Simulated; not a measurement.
Relaxation of [GaH3F]− (start shape: tetrahedral). Method: PBE-D3(BJ)/def2-TZVPD, restricted.

Input:
```yaml
crystal:
  periodic: [false, false, false]
  atoms:
    - { symbol: Ga, position_ang: [0.0235, 0.0408, 0.0166] }
    - { symbol: H, position_ang: [0.0235, 0.0408, 1.4855] }
    - { symbol: H, position_ang: [1.4083, 0.0408, -0.473] }
    - { symbol: H, position_ang: [-0.6689, 1.24, -0.473] }
    - { symbol: F, position_ang: [-0.7865, -1.3623, -0.5562] }
basis:
  gaussian: { orbitals: def2-TZVPD }
hamiltonian:
  xc: pbe
  dispersion: d3bj
total_charge: -1
magnetization:
  spin_polarized: false
relax:
  f_tol: 0.004
  max_steps: 150
  escape_saddle: false
```

Output:

```
[...]
integrals: 0.04 GiB planned
726 factors; their error is unknown
mean field: 0.31 GiB planned
mean field evaluation 1: about -55125.7045 eV, gradient 8.0e1 eV
mean field evaluation 2: about -55111.0240 eV, gradient 1.4e2 eV
mean field evaluation 4: about -55135.5813 eV, gradient 2.1e0 eV
mean field evaluation 8: about -55135.5694 eV, gradient 6.2e-2 eV
mean field -55135.56943364 eV, -2026.1948044549 hartree, gradient 3.3e-5 eV, S^2 0.000000; 0 other end points of the search recorded, 0 dependent functions left out
the calculation of the forces begins
reference -55135.56948028 eV, -2026.1948061691 hartree; 22, 22 occupied and 99, 99 virtual orbitals, 726 factors
relax step   1: F+E_penalty+E_count = -55135.61616519 eV  Δ(F+E_penalty+E_count) = +0.000e0 eV  max|allowed force component| = 3.038e0 eV/Å  Δτ_max = 0.0000 Å  (25 SCF iters, accepted)
these checks for a lower state are left out or cut short: starts, cluster_reference, orbital_swaps, neighbouring_geometries, increment
integrals: 0.04 GiB planned
726 factors; their error is unknown
mean field: 0.31 GiB planned
mean field evaluation 16: about -55136.2036 eV, gradient 9.6e0 eV
mean field -55136.25031843 eV, -2026.2198265097 hartree, gradient 1.0e-5 eV, S^2 0.000000; 0 other end points of the search recorded, 0 dependent functions left out
the calculation of the forces begins
reference -55136.25036606 eV, -2026.2198282599 hartree; 22, 22 occupied and 99, 99 virtual orbitals, 726 factors
relax step   2: F+E_penalty+E_count = -55136.29614654 eV  Δ(F+E_penalty+E_count) = -6.800e-1 eV  max|allowed force component| = 1.487e0 eV/Å  Δτ_max = 0.1113 Å  (27 SCF iters, accepted)
these checks for a lower state are left out or cut short: starts, cluster_reference, orbital_swaps, neighbouring_geometries, increment
integrals: 0.04 GiB planned
726 factors; their error is unknown
mean field: 0.31 GiB planned
mean field -55136.32380044 eV, -2026.2225269235 hartree, gradient 2.0e-5 eV, S^2 0.000000; 0 other end points of the search recorded, 0 dependent functions left out
the calculation of the forces begins
reference -55136.32384754 eV, -2026.2225286546 hartree; 22, 22 occupied and 99, 99 virtual orbitals, 726 factors
relax step   3: F+E_penalty+E_count = -55136.36874067 eV  Δ(F+E_penalty+E_count) = -7.259e-2 eV  max|allowed force component| = 8.304e-1 eV/Å  Δτ_max = 0.1257 Å  (28 SCF iters, accepted)
these checks for a lower state are left out or cut short: starts, cluster_reference, orbital_swaps, neighbouring_geometries, increment
integrals: 0.04 GiB planned
726 factors; their error is unknown
mean field: 0.31 GiB planned
mean field evaluation 32: about -55136.3982 eV, gradient 6.4e-2 eV
mean field -55136.39823026 eV, -2026.2252621692 hartree, gradient 8.9e-6 eV, S^2 0.000000; 0 other end points of the search recorded, 0 dependent functions left out
the calculation of the forces begins
reference -55136.39827759 eV, -2026.2252639085 hartree; 22, 22 occupied and 99, 99 virtual orbitals, 726 factors
relax step   4: F+E_penalty+E_count = -55136.44332891 eV  Δ(F+E_penalty+E_count) = -7.459e-2 eV  max|allowed force component| = 8.930e-2 eV/Å  Δτ_max = 0.1053 Å  (28 SCF iters, accepted)
these checks for a lower state are left out or cut short: starts, cluster_reference, orbital_swaps, neighbouring_geometries, increment
integrals: 0.04 GiB planned
726 factors; their error is unknown
mean field: 0.31 GiB planned
mean field -55136.39992024 eV, -2026.2253242746 hartree, gradient 5.7e-6 eV, S^2 0.000000; 0 other end points of the search recorded, 0 dependent functions left out
the calculation of the forces begins
reference -55136.39996755 eV, -2026.2253260132 hartree; 22, 22 occupied and 99, 99 virtual orbitals, 726 factors
relax step   5: F+E_penalty+E_count = -55136.44500803 eV  Δ(F+E_penalty+E_count) = -1.679e-3 eV  max|allowed force component| = 4.042e-3 eV/Å  Δτ_max = 0.0125 Å  (28 SCF iters, accepted)
these checks for a lower state are left out or cut short: starts, cluster_reference, orbital_swaps, neighbouring_geometries, increment
integrals: 0.04 GiB planned
726 factors; their error is unknown
mean field: 0.31 GiB planned
mean field -55136.39992962 eV, -2026.2253246195 hartree, gradient 1.6e-5 eV, S^2 0.000000; 0 other end points of the search recorded, 0 dependent functions left out
the calculation of the forces begins
reference -55136.39997694 eV, -2026.2253263582 hartree; 22, 22 occupied and 99, 99 virtual orbitals, 726 factors
relax step   6: F+E_penalty+E_count = -55136.44501687 eV  Δ(F+E_penalty+E_count) = -8.841e-6 eV  max|allowed force component| = 1.997e-4 eV/Å  Δτ_max = 0.0009 Å  (19 SCF iters, accepted)
integrals: 0.04 GiB planned
726 factors; their error is unknown
mean field: 0.31 GiB planned
mean field -55136.39992962 eV, -2026.2253246195 hartree, gradient 1.6e-5 eV, S^2 0.000000; 1 other end points of the search recorded, 0 dependent functions left out
the calculation of the forces begins
reference -55136.39997694 eV, -2026.2253263582 hartree; 22, 22 occupied and 99, 99 virtual orbitals, 726 factors
Total energy: -55136.44506418 eV, -2026.2269832840 hartree
Atom 0 at     0.050278     0.087144     0.035545 Å, force     0.000004    -0.000007     0.000009 eV/Å
Atom 1 at     0.001575     0.002807     1.657983 Å, force    -0.000056    -0.000093     0.000039 eV/Å
Atom 2 at     1.563692     0.002810    -0.551167 Å, force     0.000023    -0.000089    -0.000068 eV/Å
Atom 3 at    -0.779517     1.355584    -0.551193 Å, force    -0.000091    -0.000011    -0.000067 eV/Å
Atom 4 at    -0.836128    -1.448246    -0.591268 Å, force     0.000121     0.000200     0.000088 eV/Å
Dipole moment:     0.067177     0.116362     0.047498 e Å
```

Vibrations at the relaxed geometry, end of the output:

```
726 factors; their error is unknown
mean field: 0.31 GiB planned
mean field evaluation 128: about -55136.3999 eV, gradient 1.1e-6 eV
mean field -55136.39992200 eV, -2026.2253243393 hartree, gradient 1.1e-6 eV, S^2 0.000000; 0 other end points of the search recorded, 0 dependent functions left out
the calculation of the forces begins
reference -55136.39996932 eV, -2026.2253260781 hartree; 22, 22 occupied and 99, 99 virtual orbitals, 726 factors
Total energy: -55136.44506418 eV, -2026.2269832840 hartree
Atom 0 at     0.050278     0.087144     0.035545 Å, force    -0.000003    -0.000004     0.000009 eV/Å
Atom 1 at     0.001575     0.002807     1.657983 Å, force    -0.000054    -0.000094     0.000038 eV/Å
Atom 2 at     1.563692     0.002810    -0.551167 Å, force     0.000031    -0.000087    -0.000067 eV/Å
Atom 3 at    -0.779517     1.355584    -0.551193 Å, force    -0.000091    -0.000017    -0.000067 eV/Å
Atom 4 at    -0.836128    -1.448246    -0.591268 Å, force     0.000117     0.000203     0.000087 eV/Å
Dipole moment:     0.067178     0.116362     0.047495 e Å
Vibrations: 489.83 511.19 511.24 715.53 715.64 730.51 1678.88 1678.88 1732.10 cm⁻¹, zero-point energy 0.543286 eV
```

Outcome: the intended bonds are there, in a shape that is tetrahedral; minimum. Bonds are judged by distance (1.2 times the sum of covalent radii, 1.32 for bridging hydrogen, 1.5 where pieces are held stiffly; atoms across a flat four-ring of two O, N, S or halogen bridges, and doubly bridged s-block atoms, are not joined).
